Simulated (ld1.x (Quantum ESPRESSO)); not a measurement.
# Pseudopotential generation for Po (Z = 84): ultrasoft, LDA (PZ), fully relativistic.

Po (Z = 84), ultrasoft, made with ld1.x (Quantum ESPRESSO) 7.5 (LDA (PZ), fully relativistic). Core [Xe] 4f14 5d10, reference 6s2 6p4. Waves: 6s (bound): rcut 1.25, rcutus 1.55 bohr; 6s channel at 0.2 Ry: rcut 1.25, rcutus 1.55 bohr; 6p (bound): rcut 1.85, rcutus 2.50 bohr; 6p channel at 1.6 Ry: rcut 1.85, rcutus 2.50 bohr. Local part: all-electron potential smoothed inside 1.90 bohr (lloc = -1). Core correction: none. Augmentation charge: built from norm-conserving waves at rcut, not smoothed further.

Open shells are filled in proportion to 2j + 1 (rel_dist='average').

All-electron outer shells of the reference configuration (LDA (PZ), scalar-relativistic, ld1.x):

```json
{"shell": "5p", "level (eV)": "-106.27", "outermost node (bohr)": "0.47", "outermost maximum (bohr)": "0.83"}
{"shell": "5d", "level (eV)": "-33.33", "outermost node (bohr)": "0.50", "outermost maximum (bohr)": "0.99"}
{"shell": "6s", "level (eV)": "-17.20", "outermost node (bohr)": "0.96", "outermost maximum (bohr)": "1.79"}
{"shell": "6p", "level (eV)": "-5.82", "outermost node (bohr)": "1.11", "outermost maximum (bohr)": "2.30"}
```

Q: Does the generator finish with these settings?

A: No. ld1.x (Quantum ESPRESSO) 7.5 stopped with "run_pseudo: Errors in PS-KS equation": the pseudo-atom solver did not find the valence states with the expected number of nodes, which is the usual sign of a ghost state. Before that it printed "Warning: n=1, l=0 expected 0 nodes, found 1".

Run time: the calculation behind this lasted 1.6 s of wall time on one thread (processor not recorded).
